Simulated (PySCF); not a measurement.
Dipole moment (D) of eight silicon and germanium compounds: PBE beside M06-2X, computed with PySCF for isolated molecules in the bases named; differences from unrounded values. The eight are the first of their class met in an unordered collection, after screening for sound electronic states; none was chosen by its value, except that the dipole had to exceed 0.05 D. Each molecule has one DFT geometry for both levels.

```
molecule                                              basis  M06-2X
------------------------------------------------  ---------  ------
C3H11FSi2, SMILES CC([SiH2][SiH2]F)C              def2-TZVP    1.45
C₃H₇ClSi, SMILES C(/[SiH2]Cl)=C\C                 def2-TZVP    2.65
Si(H)2(vinyl)(OMe) (C3H8OSi), SMILES C=C[SiH2]OC  def2-TZVP    0.43
CH₁₂N₂Si₃, SMILES C[Si](N)(N)[SiH2][SiH3]         def2-TZVP    1.79
CH₁₂N₂Si₃, SMILES NC([SiH3])([SiH2]N)[SiH3]       def2-TZVP    2.54
CH₆OSeSi, SMILES [SiH3]O[Se]C                     def2-TZVP    1.82
FH₃S₃Si, SMILES S[Si](F)(S)S                      def2-TZVP    0.41
Si(F)(OH)(SH)2 (FH3OS2Si), SMILES O[Si](F)(S)S    def2-TZVP    1.91
```

Problem. Estimate the PBE values and say how PBE differs from M06-2X over the set. (The exact figures need the calculation; the answer reports its results.)

Solution. 
```csv
molecule,PBE,difference
"C3H11FSi2, SMILES CC([SiH2][SiH2]F)C",1.32,-0.13
"C₃H₇ClSi, SMILES C(/[SiH2]Cl)=C\C",2.61,-0.05
"Si(H)2(vinyl)(OMe) (C3H8OSi), SMILES C=C[SiH2]OC",0.30,-0.13
"CH₁₂N₂Si₃, SMILES C[Si](N)(N)[SiH2][SiH3]",2.03,0.24
"CH₁₂N₂Si₃, SMILES NC([SiH3])([SiH2]N)[SiH3]",2.66,0.12
"CH₆OSeSi, SMILES [SiH3]O[Se]C",1.69,-0.12
"FH₃S₃Si, SMILES S[Si](F)(S)S",0.45,0.04
"Si(F)(OH)(SH)2 (FH3OS2Si), SMILES O[Si](F)(S)S",1.86,-0.05
```
PBE lies below M06-2X in 5 and above it in 3 of the eight; the mean signed difference is -0.01 and the largest 0.24 D.
